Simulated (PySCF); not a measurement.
Values are calculated unless marked as measured or tabulated.
## CH8GeNSi

The system: CH8GeNSi, a small molecule (built as: Ge site whose three back bonds go to NHSiH3, H, H; end group CH2); neutral, doublet. The structure, one conformer, was relaxed in the gas phase by PBE0-D3(BJ)/def2-SVP. No frequency run checks that it is a minimum.

SMILES: [CH2][GeH2][NH][SiH3]

Coordinates in Å:
```
Ge1     1.249   -0.150    0.170
N2     -0.405    0.386    0.790
Si3    -1.921   -0.443    0.648
C4      1.653    0.615   -1.549
H5      2.309    0.305    1.191
H6      1.166   -1.683    0.074
H7     -0.442    1.353    1.100
H8     -2.742   -0.255    1.886
H9     -1.623   -1.894    0.455
H10    -2.771    0.007   -0.505
H11     1.150    0.278   -2.462
H12     2.341    1.459   -1.673
```

EPR values by unrestricted B3LYP, IGLO-III on C N Si, def2-TZVP-core on Ge, pcH-1 on H (-core: s and p functions uncontracted, three tight s functions added).

Question: Predict g and the largest hyperfine couplings. Where does the spin sit?

Answer: g = 1.9998, 2.0020, 2.0032. The spin sits on C4 (108 %, bonded to 1 Ge + 2 H) by Mulliken populations.
```csv
atom,isotope,isotropic (MHz),"dipolar, principal values (MHz)"
C4,13C,84.8,"-75.9, -74.7, 150.6"
H12,1H,-59.2,"-36.8, -0.7, 37.5"
H11,1H,-58.3,"-36.6, -1.0, 37.7"
H6,1H,22.7,"-3.3, -2.0, 5.3"
Ge1,73Ge,17.2,"-1.3, -0.7, 2.0"
N2,14N,12.1,"-2.0, -1.9, 3.9"
```

Question: How do the isotropic couplings move with BHandHLYP?

Answer: C4 84.8 to 108.2 MHz, H12 -59.2 to -68.8 MHz, H11 -58.3 to -67.5 MHz, H6 22.7 to 21.0 MHz.

Hyperfine couplings lack scalar relativity, which matters from Cu on.

The 2 runs behind this took 3.5 min in all, one thread each of Arm Neoverse V2 on a shared host, launched as `OMP_NUM_THREADS=1 python cluster_run.py task.json out`.
